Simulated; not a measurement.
Reactions of CH6FGeN (`[CH3][GeH]([NH2])[F]`).

Isolated molecules relaxed with PBE0-D4/def2-TZVP; ΔE leaves out vibrations. CCSD(T)/CBS adds triple-zeta CCSD(T) − MP2 to the extrapolated MP2 energy (def2 sets, frozen cores). This one scheme is used for every species. DFT in def2-TZVPP. B3LYP here is the variant with VWN-RPA as its local correlation; programs differ in this. Triplets are unrestricted, without spin–orbit coupling. For Ge, Ti outer-core shells are correlated without core-valence functions, which leaves a few kJ/mol of doubt a bond. Scalar relativity is left out up to krypton. One conformer a species, not always the lowest.

```
                                                                                                     reaction  CCSD(T)/CBS(def2) (eV)
                                                   `[CH3][GeH]([NH2])[F]` + HCl → `[NH2][GeH]([F])[Cl]` + CH₄                       ?
                                                 `[CH3][GeH]([NH2])[F]` + H₂O → `[CH3][GeH]([NH2])[OH]` + H–F                    0.43
                                                `[CH3][GeH]([NH2])[F]` → `[CH2]` (triplet) + `[NH2][GeH2][F]`                    4.98
          `[CH3][GeH]([NH2])[F]` + `[OH][GeH]([SiH3])[SH]` → `[CH3][Ge]([NH2])([F])[SH]` + `[OH][GeH2][SiH3]`                       ?
                                                   `[CH3][GeH]([NH2])[F]` + `OCS` → `COCS` + `[NH2][GeH2][F]`                       ?
`[CH3][GeH]([NH2])[F]` + `[NH2][Ti]([NH2])([Cl])[Cl]` → `[CH3][GeH]([F])[Cl]` + `[NH2][Ti]([NH2])([NH2])[Cl]`                    0.29
                                                    `[CH3][GeH]([NH2])[F]` + H–F → `[CH3][GeH]([F])[F]` + NH₃                   -0.51
                                `[CH3][GeH]([NH2])[F]` + `B[SiH](C)S` → `[BH2][GeH]([CH3])[F]` + `C[SiH](N)S`                   -0.43
                                                                    `[CH3][GeH]([NH2])[F]` → `N[CH](F)[GeH3]`                    2.48
                                                `[CH3][GeH]([NH2])[F]` + SiH₄ → `[NH2][GeH]([F])[SiH3]` + CH₄                   -0.16
```

Q: Fill in the missing values. (An estimate is asked.)

A: The calculation gave: `[CH3][GeH]([NH2])[F]` + HCl → `[NH2][GeH]([F])[Cl]` + CH₄: -0.84 eV; `[CH3][GeH]([NH2])[F]` + `[OH][GeH]([SiH3])[SH]` → `[CH3][Ge]([NH2])([F])[SH]` + `[OH][GeH2][SiH3]`: +0.16 eV; `[CH3][GeH]([NH2])[F]` + `OCS` → `COCS` + `[NH2][GeH2][F]`: +0.77 eV.

Largest T1 diagnostic: 0.025, for `[NH2][Ti]([NH2])([Cl])[Cl]`.

Wall times of runs on species here (2 to 11 atoms): PBE0-D4/def2-TZVPP single point (25 runs), 0.15 to 21 s each on 2 to 4 threads; PBE0-D4/def2-TZVP relaxation (25 runs), 0.65 s to 2.2 min each on 2 to 4 threads, plus one NVIDIA H100 GPU for 2 of the runs; CCSD(T)/def2-TZVPP single point (25 runs), 0.25 s to 13 min each on 2 to 4 threads, plus one NVIDIA H100 GPU for 4 of the runs; PBE0-D4/def2-TZVP vibrational analysis (17 runs), 0.8 s to 5.8 min each on 2 to 4 threads. They ran on various AMD EPYC, Arm Neoverse and Intel Xeon processors (where recorded). Some hosts and some GPUs were shared, so the times are rough. The program was a development build.
